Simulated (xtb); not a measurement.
CdS (SMILES [S]=[Cd]), singlet, geometry from GFN2-xTB (such geometries of metal compounds can be far from the true shape); GFN2-xTB with ALPB(water) in xtb.

A correct input:

The xtb input:
```
$ xtb mol.xyz --gfn 2 --chrg 0 --uhf 0 --alpb water --json

# file mol.xyz
2

Cd    -0.00000000    -0.00000000    -0.55920001
S      0.00000000     0.00000000     1.67760003
```

It converges to -3.80986 Eh.

Edit:
```diff
-$ xtb mol.xyz --gfn 2 --chrg 0 --uhf 0 --alpb water --json
+$ xtb mol.xyz --gfn 2 --chrg 0 --uhf 0 --alpb tolueene --json
```

Problem. What happens when this is run?

Solution. The solvent name is misspelt. The program stops before any SCF cycle: `-1- solv_model_loadInternalParam: solvent: 'tolueene' is not parametrized`.

Edit:
```diff
-S      0.00000000     0.00000000     1.67760003
+Ss     0.00000000    0.00000000    1.67760003
```

Problem. What does the program do after this edit?

Solution. The element symbol of atom 2 was typed as Ss. The program stops before any SCF cycle: `-1- Error: Cannot map symbol to atomic number`.

Edit:
```diff
-$ xtb mol.xyz --gfn 2 --chrg 0 --uhf 0 --alpb water --json
+$ xtb mol.xyz --gfn 2 --chrg 0 --uhf 0 --json
 # file mol.xyz
-2
+1
```

Problem. What does the program do after this edit?

Solution. The first line of the XYZ file counts one atom too few, so only Cd is read and S is left out. The command also drops `--alpb water`, so what is computed is a lone Cd atom in the gas phase. The run ends without an error, but with the wrong result: -0.53304 Eh against -3.80986 Eh for the correct input (3.28 Eh). Signs: gap 6.51 eV in place of 1.31 eV; gradient norm 0.000 Eh/bohr in place of 0.004 Eh/bohr.

Edit:
```diff
-S      0.00000000     0.00000000     1.67760003
+S     0,00000000    0.00000000    1.67760003
```

Problem. What happens when this is run?

Solution. The x coordinate of atom 2, which is zero, has a decimal comma. The program accepts it and gives the same energy as the correct input, -3.80986 Eh, so here the slip does no harm. That does not show that decimal commas are read correctly: this value is zero whether or not the digits after the comma are read. Use a decimal point.
